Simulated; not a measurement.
Polarisability of the dubnium ion Db+, [Rn] 5f14 6d2 7s2, at imaginary frequency. Calculated with a radial shooting solver on a logarithmic mesh with Libxc functionals: non-relativistic Kohn-Sham, LDA (Slater exchange, VWN5 correlation), spin-polarised, spherical densities, point nucleus; open shells are filled with parallel spins first (spin-orbit coupling, left out, can overturn this in heavy ions); relativity is left out, which matters for an element this heavy. Response by self-consistent Sternheimer equations with the Hartree and adiabatic LDA kernel.

w (hartree),alpha1(iw) (bohr^3)
0.00266,72.25
0.0143,71.83
0.0360,69.63
0.0697,63.45
0.118,52.28
0.186,38.52
0.280,26.18
0.413,17.19
0.605,11.21
0.892,7.252
1.35,4.529
2.12,2.618
3.59,1.329
6.94,0.5288
17.5,0.1228

Static values: alpha1 = 72.26 bohr^3 (10.71 angstrom^3; uncoupled 147.8). C6 = 845.5, triple-dipole C9 = 42310 atomic units. One-pole (London) frequency 4 C6 / (3 alpha1^2) = 0.216 hartree, against 0.385 for minus the highest occupied eigenvalue. The dipole shielding factor is 0.990, as the force sum rule N/Z = 0.990 demands.

Timing: the calculation behind this took 2.6 s (wall time) on one thread (processor not recorded).
